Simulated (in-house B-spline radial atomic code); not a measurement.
A calculation on Lr VIII (Lr7+) (with a hole in an inner shell): its settings, and results tabulated from the run. Computed with an all-electron radial atomic-structure program (B-spline basis): Dirac-Hartree-Fock, average of the jj configuration, Fermi nucleus of rms radius 5.94651 fm.

In the input, a minus or plus after the letter marks the j = l - 1/2 or j = l + 1/2 subshell.

Command:
```bash
python run_scf.py task.json out
```
Settings (nuclear radius in fm, mass in u):
```
Z                103
configuration    1s2 2s2 2p6 3s2 3p6 3d10 4s2 4p-2 4p+3 4d10 4f14 5s1 5p6 5d10 5f12 6s2 6p6
hamiltonian      dirac
method           hf
spin_polarised   False
nucleus          fermi
rms_radius       5.94651
atomic_mass      266.11987
speed_of_light   137.035999084
```

Output (hartree, bohr):
```
 radial grid: 67 intervals, B-splines of order 8, outer radius 24.9351 bohr

 iter        energy (Eh)    residual
    1      -37567.432642    2.77e+00
    2      -37602.084861    1.39e+00
    3      -37618.516783    2.94e-01
    4      -37619.571708    9.64e-02
    5      -37619.664090    2.97e-02
    6      -37619.675569    1.29e-02
    7      -37619.677654    5.58e-04
    8      -37619.677665    2.91e-04
    9      -37619.677666    6.95e-06
   10      -37619.677666    9.61e-07

 total energy                    -37619.67767
 kinetic                           49476.2710
 electron-nucleus                 -99868.8412
 electron-electron                 12772.8926

 first-order corrections (not in the total)
   Gaunt                            63.7724
   retardation                      -6.5967
   frequency dependence             -1.7157
   self-energy                      56.4839
   Uehling                         -17.0727
   Wichmann-Kroll                    1.0181
   recoil                            0.0411

 orbital      occ     eigenvalue          <r>       <r^2>       <1/r>     <1/r^3>       r_max    small
 1s1/2      2.000     -5672.5999     0.011431  0.00018701     152.531           -    0.006498  1.67e-01
 2s1/2      2.000     -1120.7579    0.0470235  0.00269753     39.6985           -     0.04043  4.03e-02
 2p1/2      2.000     -1084.9102    0.0373825  0.00180469     39.7692           -     0.02777  4.06e-02
 2p3/2      4.000      -833.5429    0.0491975  0.00295514     26.0013       53600     0.03821  3.25e-02
 3s1/2      2.000      -300.3563     0.123251   0.0175677     14.2075           -       0.115  1.40e-02
 3p1/2      2.000      -283.8588     0.114956   0.0155797     14.1378           -      0.1057  1.40e-02
 3p3/2      4.000      -223.6822     0.136074   0.0215831       10.48     14010.6      0.1261  1.17e-02
 3d3/2      4.000      -198.3492       0.1166   0.0159693     10.3714     2514.94      0.0961  1.15e-02
 3d5/2      6.000      -187.1331     0.122571   0.0175195     9.73242     1798.86      0.1013  1.10e-02
 4s1/2      2.000       -86.7653     0.265079    0.079494     6.08632           -      0.2548  5.32e-03
 4p1/2      2.000       -79.1895     0.261453   0.0779731     5.98882           -      0.2497  5.23e-03
 4p3/2      3.000       -62.4123     0.300707    0.102897     4.76234     3984.56      0.2874  4.36e-03
 4d3/2      4.000       -50.2341     0.292475   0.0985151     4.59777     691.257      0.2735  4.14e-03
 4d5/2      6.000       -47.1605     0.303381    0.105774     4.37222     479.976      0.2838  3.94e-03
 4f5/2      6.000       -31.3095     0.284486   0.0936309     4.13262     125.682      0.2355  3.57e-03
 4f7/2      8.000       -30.4435     0.289561   0.0968516     4.04931     115.881      0.2398  3.49e-03
 5s1/2      1.000       -24.4771     0.536067    0.321686      2.7666           -      0.5144  1.87e-03
 5p1/2      2.000       -20.9162     0.547749    0.336931     2.66661           -      0.5222  1.78e-03
 5p3/2      4.000       -16.3643      0.62381    0.437134     2.22093     1071.06      0.5943  1.48e-03
 5d3/2      4.000       -11.4121     0.671736    0.511344     2.00258     159.933      0.6213  1.24e-03
 5d5/2      6.000       -10.7043     0.696878    0.549996     1.91211     108.917      0.6435  1.16e-03
 5f5/2      5.143        -4.8926     0.842113     0.82483     1.53853     20.0203      0.7165  7.92e-04
 5f7/2      6.857        -4.7621      0.85988    0.860084     1.50314     18.1051      0.7297  7.62e-04
 6s1/2      2.000        -6.7716      1.11405     1.38343     1.23718           -       1.047  5.44e-04
 6p1/2      2.000        -5.5366      1.18976     1.57949     1.14051           -       1.105  4.71e-04
 6p3/2      4.000        -4.5499      1.37459     2.10243    0.950628     212.452       1.275  3.58e-04
```

Run time, properties included: 1.6 s on 1 thread of Arm Neoverse V1, on a shared host.

For the Dirac Hamiltonian the kinetic term is c α·p + (β - 1)c².
